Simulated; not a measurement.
C2H7FOSi (SMILES C[Si@H](O)CF) moved off its minimum; all values from the program, cores frozen in correlated methods.
(charge 0, multiplicity 1)
```xyz
12

C      2.0745    -0.3373    -0.4863
Si     0.2651     0.0551    -0.4917
O      0.1812     1.6716     0.0250
C     -0.7559    -1.0284     0.7184
F     -1.9778    -0.3618     0.8276
H      2.5037    -0.3054     0.4299
H      2.2279    -1.4017    -0.9136
H      2.5863     0.2598    -1.1291
H     -0.3577    -0.0065    -1.8452
H     -0.7407     2.0604     0.2039
H     -0.7813    -1.9997     0.3538
H     -0.3658    -0.9835     1.6510
```

| level | largest force (eV/Å) | on atom | rms difference from CCSD(T)/aug-cc-pV(T+d)Z (eV/Å) | dipole (D) |
|---|---|---|---|---|
| HF/def2-TZVPP | 5.02 | C1 | 0.397 | 1.87 |
| PBE/def2-TZVPP | 4.86 | C1 | 0.145 | 1.53 |
| r2SCAN/def2-TZVPP | 4.91 | C1 | 0.053 | 1.60 |
| B3LYP/def2-TZVPP | 4.82 | C1 | 0.050 | 1.65 |
| wB97M-V/def2-TZVPP | 4.90 | C1 | 0.064 | 1.64 |
| MP2/aug-cc-pV(T+d)Z | 4.93 | C1 | 0.048 | 1.73 |
| CCSD(T)/aug-cc-pV(T+d)Z | 4.87 | C1 | 0.000 | 1.72 |

The differences count from one level among others, with limits of its own. Forces at CCSD(T)/aug-cc-pV(T+d)Z (eV/Å):

```tsv
atom	Fx	Fy	Fz
C1	-2.377	-3.767	-1.962
Si2	-0.397	1.495	0.472
O3	-1.997	0.044	0.257
C4	0.350	2.680	-2.458
F5	-0.961	-0.359	-0.290
H6	1.277	0.122	3.039
H7	-0.279	1.359	0.716
H8	1.511	2.058	-1.937
H9	0.103	-0.246	0.107
H10	2.137	-1.103	-0.478
H11	-0.909	-2.061	-0.500
H12	1.542	-0.223	3.034
```
